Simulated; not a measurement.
Reactions of H₄OSeSn, SMILES `[OH][SnH2][SeH]`.

Computed with an electronic-structure code on PBE0-D4/def2-TZVP structures; ΔE is electronic, products minus reactants. CCSD(T)/CBS is the MP2 limit (def2-TZVPP, def2-QZVPP) plus CCSD(T) − MP2 in def2-TZVPP, frozen cores. This one scheme is used for every species, atoms too. DFT in def2-TZVPP. B3LYP here is the variant with VWN-RPA as its local correlation; programs differ in this. No spin–orbit coupling; open shells (•) take unrestricted orbitals. Spin–orbit coupling would lower the free atoms: a little for O; clearly for Se; strongly for Sn. Elements past krypton have def2 core potentials. For Ge, Se, Sn outer-core shells are correlated without core-valence functions, so the limit isn't a true one: a few kJ/mol of doubt a bond, and 10 to 20 or more in all where bonds break to atoms. Scalar relativity is left out up to krypton. Each species was taken in one conformer, which may not be the lowest.

```tsv
reaction	ωB97M-V (kJ/mol)	MP2/CBS(def2) (kJ/mol)	B3LYP-D4 (kJ/mol)	PBE0-D4 (kJ/mol)
`[OH][SnH2][SeH]` → 4 H• + O• + Se• + Sn•	1884	1927	1878	1860
`[OH][SnH2][SeH]` + CH₃OH → `C[O][SnH2][SeH]` + H₂O	2	-5	0	1
`[OH][SnH2][SeH]` + `O=CO` → `O=C(O)[SeH]` + `[OH][SnH3]`	109	122	108	109
`[OH][SnH2][SeH]` + `[CH2]1[CH2][GeH2]1` → `[SeH][CH]1[CH2][GeH2]1` + `[OH][SnH3]`	128	133	130	131
`[OH][SnH2][SeH]` + `Cl[SiH]1[CH2][AlH]1` → `[SeH][SiH]1[CH2][AlH]1` + `[OH][SnH2][Cl]`	14	15	13	11
`[OH][SnH2][SeH]` + CH₃OH → `C[O][SnH2][OH]` + H₂Se	64	69	64	73
`[OH][SnH2][SeH]` + `C=C(C)O` → `C/C(O)=C\[SeH]` + `[OH][SnH3]`	136	145	139	137
`[OH][SnH2][SeH]` + `NC=O` → `O=C[NH][SnH2][OH]` + H₂Se	50	54	56	60
`[OH][SnH2][SeH]` + `O[SiH]([SiH3])N[SiH3]` → `[OH][SnH2][NH][SiH3]` + `O[SiH]([SiH3])[SeH]`	71	66	73	70
`[OH][SnH2][SeH]` + H₂O → `[OH][SnH2][OH]` + H₂Se	54	65	55	64
```

Give the CCSD(T)/CBS values in the same order. (Estimate.)

The calculation gave: 1929, -4, 119, 132, 13, 64, 143, 48, 67, 60 kJ/mol.

Largest T1 diagnostic: 0.016, for `O=CO`.

Wall-clock times of runs on species here (3 to 14 atoms): PBE0-D4/def2-TZVPP single point (22 runs), 0.2 to 8 s each on 2 to 4 threads, plus one NVIDIA H100 GPU for one of the runs; CCSD(T)/def2-QZVPP single point (5 runs), 1.4 s to 8 min each on 2 to 4 threads. They ran on various AMD EPYC, Arm Neoverse and Intel Xeon processors (where recorded). Some hosts and some GPUs were shared with other jobs. The program was a development build.
